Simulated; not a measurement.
Harmonic frequencies (cm⁻¹) at PBE0-D4/def2-TZVP from the program: 206, 243, 302, 343, 363, 394, 432, 656, 716, 773, 794, 914, 947, 999, 1011, 1036, 1074, 1121, 1199, 1303, 1341, 1404, 1409, 1469, 1470, 1489, 1492, 2550, 2639, 3028, 3040, 3104, 3112, 3124, 3148, 3833.

Each molecule was computed in one conformer, which needn't be the lowest.

Problem. Which molecule is it?
A. `BOC(C)C`
B. `BC(C)(C)O`
C. `CCB(C)O`
D. `CC(C)BO`

Solution. B.

Wall-clock times of runs on species here: PBE0-D4/def2-TZVP vibrational analysis (4 runs), 76 s to 3.2 min each. They ran on 4 threads of various AMD EPYC and Arm Neoverse processors (where recorded). Some shared hosts; development build.
